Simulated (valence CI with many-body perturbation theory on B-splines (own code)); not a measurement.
## Sensitivity of CI+MBPT for Og IV

Computed by relativistic CI+MBPT: five valence electrons over a frozen Dirac-Fock core [Rn] 5f14 6d10, radial functions for each j: 6 s, 6 p, 5 d, 3 f, 1 g, with the one-electron correlation potential Σ1, the two-electron term Σ2, the three-electron term Σ3, Breit, model QED; selected CI, second order for the rest, scaled by the run's own slope (own B-spline code, finite nucleus).

No measured levels were compared; by estimate levels hold to about 250 cm⁻¹ or 0.2 % of their energy and the worst to 1 %, as in measured heavy ions of charge 2 to 7. The list stops below the first excitations out of the core. The start configuration was taken from a lighter ion of the sequence.

The reference run has the lowest level (7s^2 7p1/2^2 7p3/2) J=3/2 and an ionisation energy of 32.8924 eV. Its largest variational space holds 10000 state functions.

Levels are named by their leading jj configuration (3d3/2^4 stands for four electrons in 3d with j = 3/2), which in mixed levels can hold well under half, so a name can repeat and another be missing.

Changed runs:
A. averaging of valence orbitals over low configurations on → off
B. Davidson tolerance 2e-05 → 0.001
C. logarithmic knot step 0.27 → 0.2
D. Davidson iteration limit 60 → 2 (bad on purpose)

Excitation energies of the reference run in cm⁻¹, and shifts in cm⁻¹:

```json
{"Level": "(7s^2 7p1/2^2 8s) J=1/2", "Reference": "84390", "A": "0", "B": "+0.4", "C": "+3.4", "D": "-0.1"}
{"Level": "(7s^2 7p1/2 7p3/2^2) J=3/2", "Reference": "91352", "A": "0", "B": "+0.2", "C": "+10", "D": "+2.5"}
{"Level": "(7s^2 7p1/2 7p3/2^2) J=5/2", "Reference": "96725", "A": "0", "B": "+0.2", "C": "+10", "D": "+2.5"}
{"Level": "(7s^2 7p1/2^2 7d3/2) J=3/2", "Reference": "99317", "A": "0", "B": "+0.4", "C": "+7.3", "D": "+2.6"}
{"Level": "(7s^2 7p1/2 7p3/2^2) J=1/2", "Reference": "105556", "A": "0", "B": "+0.2", "C": "+10", "D": "+0.8"}
{"Level": "(7s^2 7p1/2^2 7d5/2) J=5/2", "Reference": "107663", "A": "0", "B": "+0.3", "C": "+7.5", "D": "+3.7"}
{"Level": "(7s^2 7p1/2^2 8p1/2) J=1/2", "Reference": "113568", "A": "0", "B": "+0.1", "C": "+5.3", "D": "-0.3"}
{"Level": "(6f5/2 7s^2 7p1/2^2) J=5/2", "Reference": "122950", "A": "0", "B": "+0.2", "C": "+5.8", "D": "+0.8"}
{"Level": "(6f7/2 7s^2 7p1/2^2) J=7/2", "Reference": "127003", "A": "0", "B": "0", "C": "+6.0", "D": "-0.3"}
{"Level": "Ionisation energy (eV)", "Reference": "32.8924", "A": "0", "B": "+5.3e-05", "C": "+0.0012", "D": "-0.00018"}
```

No effect on these energies: A.

Run D: The Davidson iterations stopped at their limit.

Time and hardware: 5 timed runs behind this (1 unconverged or failed) lasted 1.9 to 2.5 min of wall time each (median 1.9 min), on one thread of Arm Neoverse V1. The hosts were shared with other jobs.
